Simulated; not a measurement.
A made-up structure of CH₃NSSi, closed shell:

N1  (-0.633, -2.256, 1.162)
C2  (-0.218, -1.244, 0.801)
Si3  (0.447, 0.370, 0.187)
S4  (-1.002, 1.389, -0.976)
H5  (1.673, 0.042, -0.570)
H6  (-0.022, -1.429, 1.827)
H7  (-0.991, 0.481, -1.968)
(Å)

It is relaxed with PBE-D4/def2-SVP and then PBE0-D4/def2-TZVP. Atoms count as bonded within 1.22 times the sum of their covalent radii (H–H: 0.88 Å). The end point is not checked to be a true minimum.

Problem. Does its bonding change? (A judgement: the text doesn't fix the answer.)

Solution. By the calculation: Yes. Formed: none; broken: C2–H6.

Where it ends: The first stage lowers the energy by 2.94 eV in 18 steps. It ends as CH₃NSSi ([NH][C][SiH][SH]):
```xyz
7
angstrom
N -0.4355 -1.9196 1.2942
C 0.0024 -0.9907 0.7103
Si 0.6866 0.6068 0.1024
S -0.9987 1.3725 -1.0227
H 1.6550 0.0086 -0.8721
H -0.6100 -2.1784 2.2534
H -1.0462 0.4544 -2.0031
```

Labels in which every atom is bracketed show which atoms are joined, not bond orders.

For scale, one of the runs: PBE0-D4/def2-TZVP relaxation, 154 basis functions, launched by `dft run in.yaml --threads 2 --pin off --events-out ev --progress --plain --max-ram 4352MiB`. The run took about 39 s on 2 CPU threads of an Intel Xeon Platinum 8488C (shared host).
